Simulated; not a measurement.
Program: an electronic-structure code.

Input:

```yaml
crystal:
  periodic: [false, false, false]
  atoms:
    - { symbol: Si, position_ang: [-1.40269, -0.968057, -0.104193] }
    - { symbol: C, position_ang: [0.301711, -0.173595, -0.1226] }
    - { symbol: Cl, position_ang: [1.590459, -1.182352, -0.765185] }
    - { symbol: C, position_ang: [0.54096, 1.05482, 0.312481] }
    - { symbol: S, position_ang: [2.023189, 1.991589, 0.392983] }
    - { symbol: H, position_ang: [-2.341033, 0.021876, 0.456016] }
    - { symbol: H, position_ang: [-1.804839, -1.330217, -1.473541] }
    - { symbol: H, position_ang: [-1.385952, -2.180234, 0.731645] }
    - { symbol: H, position_ang: [-0.292899, 1.617745, 0.69206] }
    - { symbol: H, position_ang: [2.854094, 1.097225, -0.116766] }
basis:
  gaussian: { orbitals: "6-31G*" }
hamiltonian:
  xc: hf
md:
  timestep: -0.5
  n_steps: 25
  ensemble: nvt_nose_hoover
  temperature: 400.0
  initial_velocities: maxwell_boltzmann
  seed: 323982
scf:
  lower_state_search: "off"
```

Launched with:

```bash
$ dft run input.yaml --threads 1 --pin off --max-ram 2048MiB --backend cpu --events-out ev --progress --plain --runs-dir out
```

**Question.** What does the program answer?

**Answer.** The input was rejected before any iteration.

```
Error: invalid value for `md.timestep`: must be finite and > 0; got -0.5 fs
```

Run time: the run behind this (10 atoms in its input) lasted 0.03 s of wall time on one thread of Arm Neoverse V1. The host was shared, and the program was a development build.
